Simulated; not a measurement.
Values are calculated unless marked as measured or tabulated.
The astatine ion At54+, configuration [Ar] 3d10 4s2 4p1.

Level of theory: scalar-relativistic Kohn-Sham, LB94 model potential, spin-polarised, spherical densities, finite nucleus; open shells are filled with parallel spins first (spin-orbit coupling, left out, can overturn this in heavy ions); Fermi nuclear charge, rms radius 5.5391 fm (a radial shooting solver on a logarithmic mesh with Libxc functionals).

Energy parts (Ry):
| part | energy |
|---|---|
| kinetic | 47664.1680 |
| electron-nucleus | -95398.7994 |
| Hartree | 7154.8322 |
(The LB94 potential has no energy functional, so no total or exchange-correlation energy is given.)

Orbitals (lengths in bohr, moments of r in powers of bohr; r(max) is where P^2 peaks; r(90%) holds 90 % of the orbital's charge):
orbital  occ.  eigenvalue (Ry)      <r>  r(90%)    r(max)
1s up       1        -7295.257  0.01527  0.0281  0.009295
1s down     1        -7295.250  0.01527  0.0281  0.009295
2s up       1        -1506.917  0.06409  0.0997   0.05422
2s down     1        -1506.857  0.06410  0.0997   0.05423
2p up       3        -1316.454  0.05858  0.0956   0.04545
2p down     3        -1316.368  0.05858  0.0956   0.04545
3s up       1        -526.9374   0.1631   0.238    0.1519
3s down     1        -526.9150   0.1631   0.239    0.1519
3p up       3        -472.4374   0.1646   0.245    0.1523
3p down     3        -472.4247   0.1647   0.245    0.1523
3d up       5        -421.3172   0.1484   0.228    0.1235
3d down     5        -421.3004   0.1485   0.228    0.1235
4s up       1        -259.7055   0.3217   0.455    0.3190
4s down     1        -259.6536   0.3213   0.454    0.3187
4p up       1        -239.0506   0.3322   0.473    0.3304
4p down     0        -238.9583   0.3317   0.473    0.3299
4d up       0        -218.9763   0.3265   0.474    0.3216
4d down     0        -218.9215   0.3259   0.473    0.3211
5s up       0        -155.2654   0.5348   0.741    0.5570
5s down     0        -155.0763   0.5352   0.742    0.5569

The highest occupied level is 4p up at -3252.4 eV. The spin density at the nucleus is -49.70 e/bohr^3 (1s -24.75, 2s 27.91, 3s 43.79, 4s -96.64). Spin moment in Bohr magnetons: 1.

Cost: the run behind this took 0.16 s of wall time on one thread (processor not recorded).
